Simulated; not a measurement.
A set of 12 reactions (substitution), with CCSD(T)/CBS values in kJ/mol:

| reaction | ΔE |
| --- | --- |
| `COC(C)F` + H₂S → `COC(C)S` + H–F | -2.5 |
| `CCN[SiH3]` + `[OH][Sn][F]` → `C[O][Sn][F]` + `CN[SiH3]` | 56.3 |
| `CO[SiH2][SiH3]` + `NC(F)S` → `CSC(N)F` + `O[SiH2][SiH3]` | -63.5 |
| `CCCC(C)(C)CC` + `N=CCCl` → `C/N=C\CCl` + `CCCC(C)CC` | 42.0 |
| `CCCC(C)(C)CC` + `N[SiH](N)O` → `CN[SiH](N)O` + `CCC(C)(C)CC` | 43.5 |
| `C#[C][In]([F])[F]` + `[SiH3]S` → `C#CS[SiH3]` + `[F][InH][F]` | 54.2 |
| `NCC(=O)[SeH]` + H₂S → `O=C(S)[SeH]` + CH₃NH₂ | 21.4 |
| `C=NC` + `O=CCO` → `COCC=O` + `C=N` | 41.4 |
| `FCS[SiH3]` + `CC(O)F` → `CC(F)OCF` + `[SiH3]S` | -5.6 |
| `CC(C)=CBr` + HCl → `CC(C)=CCl` + HBr | 7.0 |
| `CC(C)CS` + `[CH3][GeH]([OH])[SeH]` → `C[O][GeH]([CH3])[SeH]` + `CCCS` | 65.1 |
| `CC(=O)C(C)C` + `[NH2][Al]([F])[F]` → `CC(C)[NH][Al]([F])[F]` + `CC=O` | 56.5 |

Program: an electronic-structure code. Geometries: PBE0-D4/def2-TZVP. ΔE: electronic, gas phase. CCSD(T)/CBS is the MP2 limit (def2-TZVPP, def2-QZVPP) plus CCSD(T) − MP2 in def2-TZVPP, frozen cores. This one scheme is used for every species. DFT in def2-TZVPP. B3LYP here is the variant with VWN-RPA as its local correlation; programs differ in this. def2 core potentials past Kr. For Br, Ge, In, Se, Sn outer-core shells are correlated without core-valence functions, which leaves a few kJ/mol of doubt a bond. Scalar relativity is left out up to krypton. One conformer a species, not always the lowest.

(1) Give the mean, mean absolute and largest difference (level minus CCSD(T)/CBS, kJ/mol) for: PBE-D4, B3LYP-D4, ωB97X-V, ωB97M-V, PBE, r2SCAN, HF/def2-TZVPP, CCSD/def2-TZVPP, HF/def2-QZVPP, MP2/def2-QZVPP, SCS-MP2/def2-QZVPP, HF/CBS(def2), MP2/CBS(def2), CCSD/CBS(def2). (An estimate is asked.)

The largest T1 diagnostic in the set is 0.018, for `[OH][Sn][F]` (customary mark 0.02).

CCSD(T)/CBS is a level of theory with its own doubt, and the functionals carry their triple-zeta basis error, so these figures describe this set and don't rank the functionals.

Results:

(1) The program gave:
| level | mean | mean absolute | largest |
| --- | --- | --- | --- |
| PBE-D4 | -4.8 | 8.1 | -26.6 |
| B3LYP-D4 | -4.6 | 7.9 | -18.1 |
| ωB97X-V | -1.5 | 5.5 | 16.9 |
| ωB97M-V | -0.6 | 3.6 | 13.6 |
| PBE | -4.9 | 9.3 | -24.0 |
| r2SCAN | -2.4 | 6.1 | -17.7 |
| HF/def2-TZVPP | -1.0 | 13.5 | 38.4 |
| CCSD/def2-TZVPP | 0.7 | 4.6 | 12.0 |
| HF/def2-QZVPP | -1.0 | 13.4 | 38.2 |
| MP2/def2-QZVPP | 0.5 | 4.1 | -10.2 |
| SCS-MP2/def2-QZVPP | -0.6 | 1.1 | -2.9 |
| HF/CBS(def2) | -1.0 | 13.4 | 38.2 |
| MP2/CBS(def2) | 0.4 | 5.2 | -13.1 |
| CCSD/CBS(def2) | 0.4 | 1.7 | 5.0 |

Wall-clock times of runs on species here (2 to 26 atoms): PBE-D4/def2-TZVPP single point (45 runs), 0.2 to 24 s each on 2 to 6 threads, plus one NVIDIA H100 GPU for 7 of the runs; wB97X-V/def2-TZVPP single point (45 runs), 0.4 to 22 s each on 2 to 6 threads, plus one NVIDIA H100 GPU for 7 of the runs; MP2/def2-QZVPP single point (37 runs), 4.9 to 75 s each on 2 to 6 threads, plus one NVIDIA H100 GPU for 7 of the runs; PBE0-D4/def2-TZVP vibrational analysis (31 runs), 1.2 s to 7.5 min each on 2 to 4 threads. They ran on various AMD EPYC, Arm Neoverse and Intel Xeon processors (where recorded). Some hosts and some GPUs were shared, and the program was a development build.
